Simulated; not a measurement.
A set of 12 reactions (hydrogenolysis), with CCSD(T)/CBS values in kJ/mol:

```
                                                  reaction     ΔE
           `BO[SiH2][SiH2]O` + H₂ → `BO[SiH3]` + `O[SiH3]`  -32.0
                    `O[SiH](S)CF` + H₂ → `FC[SiH2]S` + H₂O   81.2
                 `CC(C)O[Si]Cl` + H₂ → `CC(C)O[SiH]` + HCl  142.2
    `C=[CH][Al]([CH3])[OH]` + H₂ → `C=[CH][AlH][OH]` + CH₄  -21.0
`CC[O][Sb]([SiH3])[O]CC` + H₂ → `CC[O][SbH][SiH3]` + `CCO`   15.1
               `CCCCC(=O)CCCC` + H₂ → `CCCCC(C)=O` + `CCC`  -58.2
                           `CCCCCCS` + H₂ → `CCCCS` + `CC`  -60.7
      `[CH3][AlH][CH](F)F` + H₂ → `[CH3][AlH][CH2]F` + H–F  -82.8
                     `CCSC(C)(C)C` + H₂ → `CCSC(C)C` + CH₄  -56.2
                `C=C1C[SiH]1F` + H₂ → `C=C1C[SiH2]1` + H–F  103.6
             `O/C([SiH3])=C/S` + H₂ → `C=C(O)[SiH3]` + H₂S  -61.1
                        `B/N=C(/C)Cl` + H₂ → `BN=CC` + HCl  -56.0
```

Isolated molecules relaxed with PBE0-D4/def2-TZVP; ΔE leaves out vibrations. CBS: MP2 limit from def2 TZ/QZ plus the TZ coupled-cluster correction, frozen cores. This one scheme is used for every species. Double bonds are as drawn, so ΔE can hold a change between cis and trans. Functionals use def2-TZVPP. B3LYP here is the variant with VWN-RPA as its local correlation; programs differ in this. Elements past krypton have def2 core potentials. For Sb outer-core shells are correlated without core-valence functions, which leaves a few kJ/mol of doubt a bond. Each species was taken in one conformer, which may not be the lowest.

**Question.** Give the mean, mean absolute and largest difference (level minus CCSD(T)/CBS, kJ/mol) for: PBE-D4, PBE0-D4, B3LYP-D4, ωB97X-V, PBE, r2SCAN, B3LYP, HF/def2-TZVPP, CCSD/def2-TZVPP, HF/def2-QZVPP, SCS-MP2/def2-QZVPP, HF/CBS(def2), MP2/CBS(def2), CCSD/CBS(def2). (An estimate is asked.)

**Answer.** The calculation gave: 
```
             level   mean  mean absolute  largest
            PBE-D4    4.2            6.8     17.5
           PBE0-D4   -0.9            5.7    -13.7
          B3LYP-D4    1.1            5.2     13.6
           ωB97X-V    0.1            3.9     15.1
               PBE   -2.2            8.4     15.2
            r2SCAN    2.5            7.1     16.7
             B3LYP   -9.0           11.4    -23.1
     HF/def2-TZVPP  -21.5           22.6    -42.1
   CCSD/def2-TZVPP   -7.2            7.3    -17.2
     HF/def2-QZVPP  -21.4           22.6    -39.0
SCS-MP2/def2-QZVPP   -0.2            2.6     -9.2
      HF/CBS(def2)  -21.4           22.6    -38.5
     MP2/CBS(def2)    5.6            6.6     12.8
    CCSD/CBS(def2)   -5.1            5.1     -9.1
```

The largest T1 diagnostic in the set is 0.015, for `BN=CC` (customary mark 0.02).

CCSD(T)/CBS is a level of theory with its own doubt, and the functionals carry their triple-zeta basis error, so these figures describe this set and don't rank the functionals.

Wall times of runs on species here (2 to 28 atoms): CCSD(T)/def2-QZVPP single point (7 runs), 0.15 s to 4.8 min each on 2 threads; PBE0-D4/def2-TZVPP single point (34 runs), 0.05 to 13 s each on 2 to 4 threads, plus one NVIDIA H100 GPU for 7 of the runs; B3LYP-D4/def2-TZVPP single point (34 runs), 0.1 to 16 s each on 2 to 4 threads, plus one NVIDIA H100 GPU for 7 of the runs; MP2/def2-QZVPP single point (27 runs), 4.2 to 55 s each on 2 to 4 threads, plus one NVIDIA H100 GPU for 7 of the runs; PBE0-D4/def2-TZVP relaxation (34 runs), 0.15 to 98 s each on 2 to 4 threads, plus one NVIDIA H100 GPU for 7 of the runs; PBE0-D4/def2-TZVP vibrational analysis (27 runs), 0.15 s to 6.6 min each on 2 to 4 threads. They ran on various AMD EPYC and Arm Neoverse processors (where recorded). Some hosts and some GPUs were shared, and the program was a development build.
